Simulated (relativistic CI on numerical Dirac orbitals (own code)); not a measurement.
Calculated at this level of theory: Dirac-Coulomb-Breit CI, KLI orbitals optimised for each configuration, a model potential for QED, unscaled Slater integrals (own radial code, finite nucleus).

The strongest absorption lines from the ground level of an ion, among the configurations computed and to levels below about 559 eV (vacuum wavelength in nm, gf): 2.2169 (0.014), 2.2296 (0.43), 2.2506 (0.16), 2.2508 (0.79), 2.2596 (0.21), 3.8573 (1.4e-05), 3.8649 (7.2e-06), 3.9002 (6.9e-06).

Q: Which ion is it?
A. Pa⁴¹⁺
B. Ra³⁶⁺
C. At³⁵⁺
D. Ra³⁸⁺

A: D. Ra³⁸⁺ has 50 electrons and the ground level 4s2 4p6 4d10 4f4 5I_4; the strongest line goes to 4s2 4p6 4d10 4f3 5d 3H°_4. The pattern of lines fixes the number of electrons, and along that sequence the line energies rise steadily with the charge (about as its square where n changes within one kind of shell, about linearly where n is kept but much faster in heavy ions where fine structure, which grows about as Z⁴, sets the gap, and irregularly where shells cross), which fixes Z. Configurations outside the model, such as inner-shell arrays, can give stronger lines. At this charge energies of transitions that change n are usually good to better than 1 %, and those within a shell (Δn = 0) to a few per cent. Terms inside the open d or f shell come out 10 to 20 % too wide with unscaled integrals.

LS names give the leading component of a level, which can be under half, so a name can repeat, a term be missing and a line seem to break the LS rules.

The run behind this took 3.8 s (wall time) on one thread (processor not recorded).
